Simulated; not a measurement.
All-electron atom: Co4+ in [Ne] 3s1 3p6 3d6 (not the ground configuration). Calculated with a radial shooting solver on a logarithmic mesh with Libxc functionals: Dirac Kohn-Sham, PBE, spin-unpolarised, spherical densities, finite nucleus; open shells are shared between the two j in proportion to 2j + 1; Fermi nuclear charge, rms radius 3.7875 fm.

Normalised radial functions P(r) = r R(r) (large component), r in bohr:

r,2p3/2,3d3/2
0.004074,0.0094,0.0000
0.006029,0.0201,0.0001
0.008995,0.0428,0.0002
0.01331,0.0881,0.0005
0.0197,0.1767,0.0014
0.02916,0.3406,0.0042
0.04315,0.6204,0.0120
0.06386,1.0411,0.0326
0.0945,1.5554,0.0827
0.141,1.9780,0.1939
0.2086,1.9804,0.3939
0.3088,1.4327,0.6797
0.457,0.6597,0.9577
0.6763,0.1621,1.0546
1.001,0.0165,0.8655
1.481,0.0005,0.5014
2.21,0.0000,0.1768
3.27,0.0000,0.0305
4.84,0.0000,0.0017
7.163,0.0000,0.0000

2p3/2: eigenvalue -830.28 eV, 0 radial nodes, <r> = 0.226 bohr, 90 % of the charge inside 0.369 bohr. 3d3/2: eigenvalue -67.103 eV, 0 radial nodes, <r> = 0.872 bohr, 90 % of the charge inside 1.44 bohr.

Run time: the calculation behind this took 0.1 s (wall time) on one thread (processor not recorded).
